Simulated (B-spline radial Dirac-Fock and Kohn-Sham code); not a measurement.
Method: Dirac-Fock ΔSCF + Breit + QED. Computed with a radial atomic solver. Correlation and solid-state effects are left out.

Q: An atom or ion in its tabulated ground configuration has these computed binding energies (the last is its least bound level). Which is it?

```csv
level,binding energy (eV)
2p1/2,28532.3
2p3/2,23574.7
3p1/2,10089.4
3p3/2,8870.3
3d5/2,8056.9
4s,5111.5
4p,4669.7
```

A: Bk⁶⁵⁺: Z = 97 with 32 electrons, [Ar] 3d10 4s2 4p2.
